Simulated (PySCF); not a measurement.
How methods differ on the ionisation energy of Th(70+)

Th(70+) [Ar] 3d2 (3F) → Th(71+) [Ar] 3d1 (2D), as a difference of total energies. Computed with PySCF 2.14 in an uncontracted even-tempered set (17 s from 23 bohr⁻², ratio 2.5; 13 p from 30 bohr⁻², ratio 2.5; 7 d from 30 bohr⁻², ratio 2.5; 4 f from 100 bohr⁻², ratio 2.7; 3 g from 150 bohr⁻², ratio 2.7), with the spin-free X2C one-electron Hamiltonian (Gaussian nucleus). Correlated levels: outer shells: [Ne] frozen; virtual orbitals above 40 to 60 times the deepest correlated orbital energy dropped. The calculations carry no spin-orbit coupling.

```json
{"method": "UHF", "ionisation energy (eV)": "8443.5"}
{"method": "LDA", "ionisation energy (eV)": "8439.8"}
{"method": "PBE", "ionisation energy (eV)": "8442.0"}
{"method": "PBE0", "ionisation energy (eV)": "8442.7"}
{"method": "r2SCAN", "ionisation energy (eV)": "8445.3"}
{"method": "M06-2X", "ionisation energy (eV)": "8441.7"}
{"method": "BP86", "ionisation energy (eV)": "8442.8"}
{"method": "MP2 (outer shells)", "ionisation energy (eV)": "8443.1"}
{"method": "SCS-MP2 (outer shells)", "ionisation energy (eV)": "8443.1"}
```

Spin-orbit coupling is strong in these open shells (close to jj coupling). The scalar numbers leave it out and a first-order estimate fails, so it can dominate the gap to the real levels.

Breit and QED terms and the two-electron picture change are absent.

For comparison: 8550 ± 60 eV (theoretical estimate listed by NIST; NIST Atomic Spectra Database, ionization energies).
